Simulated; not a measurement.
A nudged elastic band was laid between two geometries of Cl2GaH2N + H (7 atoms, charge 0, multiplicity 2).

Theory: UKS B3LYP-D4/def2-SVP.

* movable images: 5
* climbing image: yes
* spring: 5.0 eV/Å²
* optimiser: quadratic models (default)
* start path: through a guess of the saddle point
* force threshold: 0.03 eV/Å
* iteration limit: 60
* end points: relaxed

Initial state:

```xyz
7
Properties=species:S:1:pos:R:3
Ga 0.022 -0.143 -0.054
Cl -0.094 -1.138 1.847
N 1.600 0.027 -0.895
H 2.473 -0.323 -0.518
H 1.705 0.487 -1.792
Cl -1.773 0.635 -0.935
H 0.060 0.455 4.451
```

Final state:

```xyz
7
Properties=species:S:1:pos:R:3
Ga 0.017 -0.751 -0.318
Cl 0.326 -0.539 2.873
N 1.542 -0.025 -1.079
H 2.367 -0.616 -1.161
H 1.809 0.902 -0.745
Cl -1.492 0.816 0.230
H -0.576 0.213 2.304
```

Question: Which bonds break or form, and what moves?

Answer: Bonds broken: Ga1–Cl2. Bonds formed: Cl2–H7. Cl2GaH2N + H becomes ClGaH2N + ClH.

Question: What energy profile does the band end with?

Answer: The forces met the threshold. The highest image is number 3 of 0 to 6, 9.7 kcal/mol above the first end and 19.2 kcal/mol above the last; the last end lies 9.5 kcal/mol below the first. A vibrational analysis at the climbing image gives one clearly imaginary mode, 735i cm⁻¹: a first-order saddle point.

| image | path coordinate (Å) | energy (kcal/mol) | Ga1–Cl2 (Å) | Cl2–H7 (Å) |
| --- | --- | --- | --- | --- |
| 0 | 0.00 | 0.0 | 2.15 | 3.06 |
| 1 | 3.42 | 0.6 | 2.15 | 6.22 |
| 2 | 6.84 | 0.6 | 2.15 | 5.82 |
| 3 | 10.27 | 9.7 | 2.33 | 1.62 |
| 4 | 12.02 | -6.6 | 3.04 | 1.29 |
| 5 | 13.78 | -7.9 | 2.96 | 1.31 |
| 6 | 15.53 | -9.5 | 3.21 | 1.31 |

Question: What is the geometry of the highest image?

Answer: 
```xyz
7
Properties=species:S:1:pos:R:3:forces:R:3
Ga 0.027 -0.260 0.028 0.00 0.00 0.00
Cl -0.009 -0.107 2.353 0.00 0.00 0.00
N 1.570 0.162 -0.834 0.00 0.00 0.00
H 1.654 0.042 -1.840 0.00 0.00 0.00
H 2.469 0.108 -0.367 0.00 0.00 0.00
Cl -1.815 -0.386 -1.112 0.00 0.00 0.00
H 0.096 0.441 3.877 0.00 0.00 0.00
```

Question: What are the harmonic wavenumbers there?

Answer: 735i, 57, 84, 142, 232, 261, 281, 339, 404, 471, 707, 733, 1502, 3556, 3668 cm⁻¹.

Run time: 13 min on 4 threads of Intel(R) Xeon(R) Platinum 8259CL CPU @ 2.50GHz (Skylake/Cascade Lake) (shared host), peak memory 0.39 GiB.
